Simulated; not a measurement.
A nucleus of charge 111.3 with 111 electrons, 111 electrons, occupied as [Rn] 5f14 6d10 7s1. All-electron calculation, scalar-relativistic Kohn-Sham, r2SCAN, spin-polarised, spherical densities, finite nucleus; open shells are filled with parallel spins first (spin-orbit coupling, left out, can overturn this in heavy ions); meta-GGA in the generalised Kohn-Sham scheme; Fermi nuclear charge, rms radius 6.05 fm (estimated from 0.836 A^(1/3) + 0.57 fm). Program: a radial shooting solver on a logarithmic mesh with Libxc functionals.

Normalised radial functions P(r) = r R(r), r in bohr:

r,6d down
0.00115,0.0000
0.001558,0.0001
0.002129,0.0002
0.002908,0.0004
0.003973,0.0009
0.005428,0.0020
0.007415,0.0044
0.01013,0.0093
0.01373,0.0190
0.01876,0.0378
0.02562,0.0705
0.03501,0.1195
0.04782,0.1764
0.06534,0.2083
0.08926,0.1572
0.121,-0.0085
0.1653,-0.2215
0.2258,-0.2606
0.3084,0.0157
0.4214,0.3666
0.5757,0.3274
0.7865,-0.1703
1.066,-0.6764
1.456,-0.8452
1.989,-0.6796
2.718,-0.4053
3.713,-0.1834
5.072,-0.0599
6.929,-0.0128

6d down: eigenvalue -9.311 eV, 3 radial nodes at r = 0.119, 0.305, 0.718 bohr, <r> = 1.78 bohr, 90 % of the charge inside 2.74 bohr.

Run time: the calculation behind this took 0.3 s (wall time) on one thread (processor not recorded).
